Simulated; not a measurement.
One change: `C[Si](C)(N)F` becomes `C[Si](N)(O)F`.

PBE0-D4/def2-TZVP geometries, multiplicity 1. Each molecule was computed in one conformer, which needn't be the lowest.

```
                                          property  `C[Si](C)(N)F`
size of the dipole moment (ωB97M-V/def2-TZVPP) / D            1.55
             HOMO–LUMO gap (B3LYP/def2-TZVPP) / eV            7.93
              HOMO–LUMO gap (PBE0/def2-TZVPP) / eV            8.54
               HOMO energy (B3LYP/def2-TZVPP) / eV           -7.47
             HOMO energy (ωB97M-V/def2-TZVPP) / eV          -10.17
             LUMO energy (ωB97M-V/def2-TZVPP) / eV            2.17
```

Task: Give the same properties after the change, and the shifts. (Estimate.)

Result: the program gave:
```tsv
property	`C[Si](N)(O)F`	shift
size of the dipole moment (ωB97M-V/def2-TZVPP) / D	0.70	-0.85
HOMO–LUMO gap (B3LYP/def2-TZVPP) / eV	7.92	-0.01
HOMO–LUMO gap (PBE0/def2-TZVPP) / eV	8.55	0.01
HOMO energy (B3LYP/def2-TZVPP) / eV	-7.53	-0.06
HOMO energy (ωB97M-V/def2-TZVPP) / eV	-10.23	-0.06
LUMO energy (ωB97M-V/def2-TZVPP) / eV	2.15	-0.02
```

The zero-point energy changes by -58.9 kJ/mol with -6 modes. Dipoles are sizes alone; their direction can turn.

B3LYP here is the variant with VWN-RPA as its local correlation; programs differ in this.

Positive LUMOs are unbound, so they and the gaps depend on the basis.

Wall times of runs on species here (11 to 13 atoms): PBE0-D4/def2-TZVPP single point (2 runs), 1.4 to 2.6 s each; B97M-V/def2-TZVPP single point (2 runs), 3.4 to 6.5 s each; PBE0-D4/def2-TZVP relaxation (2 runs), 16 to 46 s each; PBE0-D4/def2-TZVP vibrational analysis (2 runs), 73 s to 2.5 min each. They ran on 4 threads of Intel Xeon 6975P-C or Intel Xeon at 2.8 GHz. The hosts were shared, and the program was a development build.
